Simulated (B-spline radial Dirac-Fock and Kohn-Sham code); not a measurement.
**X-ray emission lines of At¹²⁺**

System: the At¹²⁺ ion, [Xe] 4f14 5d5.

Method: Dirac-Fock energy differences between relaxed states, corrected for Breit and QED terms. Computed with a B-spline atomic structure program. A line energy is the difference of two single-hole energies; the list is a selection of electric-dipole transitions between resolved j subshells. The model has no electron correlation.

| line | energy (eV) | wavelength (Å) |
| --- | --- | --- |
| Kβ2' | 94968.7 | 0.13055 |
| Kβ2'' | 94821.1 | 0.13076 |
| Kβ1 | 92307.1 | 0.13432 |
| Kβ3 | 91721.7 | 0.13517 |
| Kα1 | 81513.0 | 0.15210 |
| Kα2 | 78942.8 | 0.15706 |
| Lγ4 | 17396.8 | 0.71268 |
| Lγ3 | 16736.4 | 0.74081 |
| Lγ2 | 16588.8 | 0.74740 |
| Lγ1 | 16253.4 | 0.76282 |
| Lγ5 | 15738.1 | 0.78780 |
| Lβ3 | 14074.8 | 0.88089 |
